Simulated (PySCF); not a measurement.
# NMR problem set

PySCF 2.14 calculation with σ from GIAO-PBE0/pcSseg-1, B3LYP/pcJ-1 coupling constants (spin–dipole term left out of most H,H and C,H couplings) and structure optimised with GFN2-xTB; relativity neglected, no solvent, a single conformation, fast rotation and ring inversion assumed for equivalent nuclei.

δ = σ(ref) − σ, references computed at the same level: ¹H, ¹³C against TMS. Multiplet labels drop J under 1 Hz and among equivalent protons, and merge close values. Unscaled 3J(H,H) run several per cent high. Splittings of carbon signals by F and P are missing where no couplings were computed. Where no couplings were computed, multiplicities follow the n + 1 count of equivalent neighbours, and m marks all less simple cases (inequivalent or close neighbours, rings, F or P nearby). Vicinal couplings that depend on rotamer populations or ring flexing (ring, CH–CH, X–H and H–F types) are those of the one conformer. One-bond C–F couplings are unscaled and too large by tens of Hz. Shifts are as computed. Against solution values, carbons near 30 ppm lie about +3 ppm off and those near 130 ppm about +5 ppm. Of 1211 compounds with measured shifts, 218 miss one by over three times the rms of a fit or turn the order of signals round; such compounds aren't used in these exercises.

Q: C₄H₄F₂O₃. ¹H NMR (600 MHz, computed): δ 6.37 (dd, J = 64.9, 58.3 Hz, 1H), 4.91 (m, 1H), 4.62 (m, 1H), 4.56 (m, 1H). ¹³C{¹H} NMR (computed): δ 158.0 (C), 119.5 (CH, dd, J = 312.6, 300.4 Hz), 77.0 (CH, dd, J = 33.6, 22.8 Hz), 64.0 (CH2, d, J = 9.6 Hz). Identify the compound.

A: SMILES O=C1OC[C@H](C(F)F)O1. Rings plus π bonds: 2 (1 ring in the answer). 4 carbon signals for 4 carbons: no two carbons are equivalent. Carbon types of the structure: 1 × C, 2 × CH, 1 × CH2, which accounts for all hydrogens. δC 158.0: carbonate carbon; lone-pair donation from the attached heteroatom keeps it upfield of a ketone carbonyl. δC 119.5: sp3 CH bonded to 2 F; 2 electronegative neighbours deshield it. δC 77.0: sp3 CH bonded to O; the inductive effect lowers its shielding. δC 64.0: sp3 CH2 bonded to O; deshielded by the electronegative neighbour.

The data come from this structure; uniqueness wasn't tested.

Q: C₇H₉FO. ¹H NMR (300 MHz, computed): δ 4.78 (m, 2H), 2.81 (s, 1H), 1.40 (s, 6H). ¹³C{¹H} NMR (computed): δ 198.5 (C), 90.7 (CH2), 89.8 (CH), 82.8 (C), 53.1 (C), 23.5 (CH3). Identify the compound.

A: SMILES C(C(C#C)=O)(C)(C)CF. Rings plus π bonds: 3 (no ring in the answer). 6 carbon signals for 7 carbons: some carbons are equivalent by symmetry or fast rotation. Carbon types of the structure: 3 × C, 1 × CH, 1 × CH2, 2 × CH3, which accounts for all hydrogens. δC 198.5: carbonyl carbon of an ynone. δC 90.7: sp3 CH2 bonded to F; the inductive effect lowers its shielding. δC 89.8: terminal alkyne carbon; the triple bond shields along its axis, which puts it between sp3 and sp2 carbons. δC 82.8: alkyne carbon; the triple bond shields along its axis, which puts it between sp3 and sp2 carbons.

This is the structure that produced the data.

Wall times: PBE0/pcSseg-1 NMR shielding (2 runs, 13 to 18 atoms), 28 to 34 s each; B3LYP/pcJ-1 indirect spin-spin coupling (13 atoms), 53 s. They ran on one thread of Intel Xeon Platinum 8488C (where recorded). This isn't a like-for-like benchmark. Some hosts were shared with other jobs.
